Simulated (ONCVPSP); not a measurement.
# What one change does to a pseudopotential (neptunium, ONCV)

ONCVPSP 4.0.1 input, shortened (lines: element, Z, core and valence counts, functional; n l f; lmax; l rc ep ncon nbas qcut; lloc lpopt rc5 dvloc0; l nproj debl; icmod fcfact rcfact), PW91, scalar-relativistic:

```
  Np 93.00   13    5  -109134      upf
    1    0    2.00
    2    0    2.00
    2    1    6.00
    3    0    2.00
    3    1    6.00
    3    2   10.00
    4    0    2.00
    4    1    6.00
    4    2   10.00
    4    3   14.00
    5    0    2.00
    5    1    6.00
    5    2   10.00
    5    3    4.00
    6    0    2.00
    6    1    6.00
    6    2    1.00
    7    0    2.00
    3
    0    2.70    0.00    4    7    4.20
    1    2.90    0.00    4    7    4.00
    2    2.90    0.00    4    8    3.00
    3    1.85    0.00    3    8    8.50
    4    5    1.80    2.00
    0    2    1.30
    1    2    3.40
    2    2    1.20
    3    3    1.50
    0    0.00    0.00
```

All-electron outer shells of the reference configuration (PW91, scalar-relativistic, ld1.x):

```tsv
shell	level (eV)	outermost node (bohr)	outermost maximum (bohr)
5d	-104.69	0.42	0.78
6s	-50.01	0.76	1.32
6p	-24.03	0.87	1.58
7s	-4.35	1.71	3.42
5f	-4.31	0.43	1.02
6d	-2.31	1.05	2.35
```

Change: core correction Teter function, fcfact 5.75, rcfact 1.5.

Cutoffs: the cutoffs (Ha) at which the residual kinetic energy of the hardest occupied pseudo-wave falls to 1 and 0.1 mHa per electron; they do not see the model core or the augmentation charge, which bear on the density cutoff. Errors are all-electron minus pseudo energies relative to the spin-unpolarised reference configuration.

Problem. What does the change do?

Solution. The potential gets neither clearly harder nor softer (30 Ha and 33 Ha → 30 Ha and 33 Ha); of the 3 tests that both files solve, the error grows in 3 and shrinks in 0 by more than 15 % and 0.3 meV (median size 9.1 → 11.9 meV); neither file shows a bound ghost. A model core, the more so a compact one, raises the density cutoff, which this test does not measure.

| quantity | base | changed |
| --- | --- | --- |
| cutoff, loose | 30 Ha | 30 Ha |
| cutoff, tight | 33 Ha | 33 Ha |
| bound ghosts | none | none |
| GHOST(+) flags under 300 eV | none | none |
| tests with a reliable result | 3 of 4 | 3 of 4 |
| error for 5f4 6s2 6p6 6d1 7s1, meV [ΔE 6.87 eV] | -4.4 | -5.5 |
| error for 5f4 6s2 6p6 6d1 7s0, meV [ΔE 19.15 eV] | -12 | -20 |
| error for 5f5 6s2 6p6 6d0 7s2, meV [ΔE -0.97 eV] | +9.1 | -12 |
| s: phases at 2.74 bohr within 0.05 rad from the reference energy up to (Ha; the scan ends near 5) | 2.0 | 2.0 |
| p: phases at 2.95 bohr within 0.05 rad from the reference energy up to (Ha; the scan ends near 5) | 0.4 | 0.4 |
| d: phases at 2.95 bohr within 0.05 rad from the reference energy up to (Ha; the scan ends near 5) | 4.6 | 4.6 |
| f: phases at 1.88 bohr within 0.05 rad from the reference energy up to (Ha; the scan ends near 5) | to the end of the scan | to the end of the scan |

The phases are scanned on a grid, which can step over a narrow ghost, so a range of agreement may be shorter than given.

Of two timed runs behind this, the shorter needed 8.5 s of wall time and the longer 9.2 s, on one thread (processor not recorded).
